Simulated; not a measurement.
Reaction (formal exchange of groups at the Se–C bond): `[SiH3]B1NC1[SeH]` + `[AlH2][NH][SiH3]` → `[SiH3][NH][AlH][SeH]` + `[SiH3]B1CN1`

Program: an electronic-structure code. Geometries: PBE0-D4/def2-TZVP. ΔE: electronic, gas phase. CCSD(T)/CBS is the MP2 limit (def2-TZVPP, def2-QZVPP) plus CCSD(T) − MP2 in def2-TZVPP, frozen cores. Functionals use def2-TZVPP. B3LYP here is the variant with VWN-RPA as its local correlation; programs differ in this. For Se outer-core shells are correlated without core-valence functions, which leaves a few kJ/mol of doubt a bond. Scalar relativity is left out up to krypton. Each species was taken in one conformer, which may not be the lowest.

```json
{"level": "PBE0-D4", "ΔE (eV)": "-1.63"}
{"level": "PBE0", "ΔE (eV)": "-1.64"}
{"level": "B3LYP", "ΔE (eV)": "-1.60"}
{"level": "CCSD(T)/def2-TZVPP", "ΔE (eV)": "-1.60"}
{"level": "MP2/def2-QZVPP", "ΔE (eV)": "-1.63"}
{"level": "SCS-MP2/def2-QZVPP", "ΔE (eV)": "-1.60"}
{"level": "HF/CBS(def2)", "ΔE (eV)": "-1.70"}
{"level": "MP2/CBS(def2)", "ΔE (eV)": "-1.65"}
```

Question: What does CCSD(T)/CBS give? (An estimate is asked.)

Answer: The calculation gave: -1.64 eV. The listed levels differ from it by 0.01, 0.00, 0.04, 0.04, 0.01, 0.04, -0.06, -0.01 eV.

Largest T1 diagnostic among the species: 0.014.

In def2-TZVPP, CCSD(T) changes the Hartree–Fock value by +0.11 eV (the triples alone add +0.03 eV) and MP2 changes it by +0.10 eV. From PBE to PBE0 (25 % exact exchange), in def2-TZVPP and without D4, ΔE moves by −0.07 eV.

CCSD(T)/CBS has its own doubt, a few kJ/mol and more with outer-core shells, so smaller differences from it don't rank the levels.

Wall-clock times of runs on species here (9 to 11 atoms): PBE0-D4/def2-TZVPP single point (4 runs), 2.1 to 3.3 s each; MP2/def2-QZVPP single point (4 runs), 15 to 25 s each; PBE0-D4/def2-TZVP relaxation (4 runs), 21 to 41 s each; CCSD(T)/def2-TZVPP single point (4 runs), 40 to 88 s each; PBE0-D4/def2-TZVP vibrational analysis (3 runs), 92 s to 2.4 min each. They ran on 2 to 4 threads of Arm Neoverse V1 or Intel Xeon Platinum 8581C (where recorded). Some hosts were shared, and the program was a development build.
